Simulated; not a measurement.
The numbers below are computed, except where a source is named.
Cf+, configuration [Rn] 5f10 7s1 (the NIST ground configuration). Code: a radial shooting solver on a logarithmic mesh with Libxc functionals. Model: Dirac Kohn-Sham, PBE, spin-unpolarised, spherical densities, point nucleus; open shells are shared between the two j in proportion to 2j + 1; speed of light set to 205.554 atomic units (1.5 times the physical value, a model run).

Spin-orbit splittings of the eigenvalues, e(l+1/2) - e(l-1/2), with zeta = 2 splitting/(2l+1) and mean radii in bohr:

| shell | occ. | splitting (eV) | zeta (eV) | <r> j=l-1/2 | <r> j=l+1/2 |
|---|---|---|---|---|---|
| 2p | 6 | 1849 | 1233 | 0.04879 | 0.05328 |
| 3p | 6 | 427.9 | 285.2 | 0.1404 | 0.1482 |
| 3d | 10 | 104.8 | 41.91 | 0.1277 | 0.1302 |
| 4p | 6 | 114.3 | 76.23 | 0.3149 | 0.3299 |
| 4d | 10 | 25.78 | 10.31 | 0.3239 | 0.3287 |
| 4f | 14 | 7.525 | 2.150 | 0.3116 | 0.3139 |
| 5p | 6 | 28.85 | 19.24 | 0.6673 | 0.6995 |
| 5d | 10 | 5.445 | 2.178 | 0.7674 | 0.7795 |
| 5f | 10 | 0.8056 | 0.2302 | 1.117 | 1.134 |
| 6p | 6 | 4.179 | 2.786 | 1.643 | 1.754 |
| 6d | 0 | 0.2823 | 0.1129 | 2.881 | 2.966 |
| 7p | 0 | 0.3558 | 0.2372 | 4.932 | 5.196 |

The calculation behind this took 0.22 s of wall time on one thread (processor not recorded).
